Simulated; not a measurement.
Question: Valence configurations of the curium ion Cm+ (all share [Rn]). All-electron calculation, Dirac Kohn-Sham, PBE, spin-unpolarised, spherical densities, point nucleus; open shells fill j = l - 1/2 first. Program: a radial shooting solver on a logarithmic mesh with Libxc functionals. Order these by energy: 5f5 6d2 7s1 7p1; 5f5 6d2 7s2; 5f7 6d1 7s1; 5f7 7s1 7p1; 5f7.5 7s1 7p0.5; 5f7 7s2; 5f7.5 7s1.5; 5f6 6d1.5 7s0.5 7p1; 5f8 7s1; 5f6 6d2 7p1.

Answer: From the lowest, in eV above it: 5f8 7s1 0.000; 5f7.5 7s1.5 0.101; 5f7 7s2 1.101; 5f7.5 7s1 7p0.5 1.861; 5f7 6d1 7s1 2.646; 5f7 7s1 7p1 4.856; 5f6 6d1.5 7s0.5 7p1 11.086; 5f6 6d2 7p1 11.521; 5f5 6d2 7s2 16.640; 5f5 6d2 7s1 7p1 20.860. NIST lists [Rn] 5f7 7s2 as the ground configuration; this level of theory puts 5f8 7s1 lower, by 1.101 eV. The energies are those of spherical spin-averaged densities, not of single terms.

Time and hardware: 10 timed runs behind this took 0.3 to 0.35 s of wall time each (median 0.33 s), on one thread (processor not recorded).
